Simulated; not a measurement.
Q: Charge is removed step by step from the 3p level of the phosphorus ion P2+, starting from [Ne] 3s2 3p1. Calculated with a radial shooting solver on a logarithmic mesh with Libxc functionals: non-relativistic Kohn-Sham, PBEsol, spin-unpolarised, spherical densities, point nucleus. At the starting occupation the eigenvalue is -24.251 eV. Estimate the energy to remove one whole electron from this level, the eigenvalue at the end, and how far E(n) bends from a straight line.

A: Delta-SCF 29.716 eV; final eigenvalue -35.323 eV; the deviation from the straight line is -1.385 eV at 0.5 electron removed, the largest on the grid computed. Slater's transition state (half an electron removed) gives 29.681 eV. Integrating minus the eigenvalue over the occupation (Janak's theorem) gives 29.716 eV. The mean slope of the eigenvalue, de/dn, is 11.1 eV per electron. Ionisation energy of P2+ in the NIST Atomic Spectra Database: 30.203 eV (measured).

Beside tabulated values, note that spin-unpolarised runs miss the spin-polarisation part of the exchange energy of open shells.

Timing: 5 timed runs behind this took 0.11 to 0.13 s of wall time each (median 0.12 s), on one thread (processor not recorded).
